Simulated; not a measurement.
A geometry relaxed with PBE-D3(BJ)/def2-SVP, charge 0, multiplicity 1:

```xyz
15

Cl    -0.3891     3.0125     0.1526
C     -0.6289     1.2845     0.0740
C     -1.9223     0.7585     0.0735
C     -2.1176    -0.6394     0.0100
C     -1.0349    -1.5215    -0.0534
C      0.2622    -0.9785    -0.0522
S      1.7746    -1.8609    -0.1238
C      2.6909    -0.3762    -0.0699
C      1.9035     0.7462    -0.0007
C      0.5005     0.4302     0.0111
H     -2.7806     1.4425     0.1230
H     -3.1437    -1.0362     0.0106
H     -1.1928    -2.6083    -0.1027
H      3.7868    -0.4252    -0.0934
H      2.2914     1.7718     0.0412
```

Problem. Write the SMILES and the bond lengths and angles.

Solution. `Clc1cccc2sccc12`
Bond lengths (Å): Cl1–C2 1.746, C2–C3 1.396, C2–C10 1.417, C3–C4 1.413, C3–H11 1.099, C4–C5 1.398, C4–H12 1.100, C5–C6 1.406, C5–H13 1.099, C6–S7 1.752, C6–C10 1.430, S7–C8 1.746, C8–C9 1.373, C8–H14 1.097, C9–C10 1.438, C9–H15 1.097. Angles (°): Cl1–C2–C3 120.0, Cl1–C2–C10 119.3, C3–C2–C10 120.7, C2–C3–C4 120.1, C2–C3–H11 119.3, C4–C3–H11 120.7, C3–C4–C5 121.3, C3–C4–H12 119.1, C5–C4–H12 119.7, C4–C5–C6 118.1, C4–C5–H13 121.0, C6–C5–H13 121.0, C5–C6–S7 127.0, C5–C6–C10 122.3, S7–C6–C10 110.7, C6–S7–C8 91.3, S7–C8–C9 113.3, S7–C8–H14 119.1, C9–C8–H14 127.6, C8–C9–C10 112.4, C8–C9–H15 124.3, C10–C9–H15 123.4, C2–C10–C6 117.6, C2–C10–C9 130.2, C6–C10–C9 112.2.
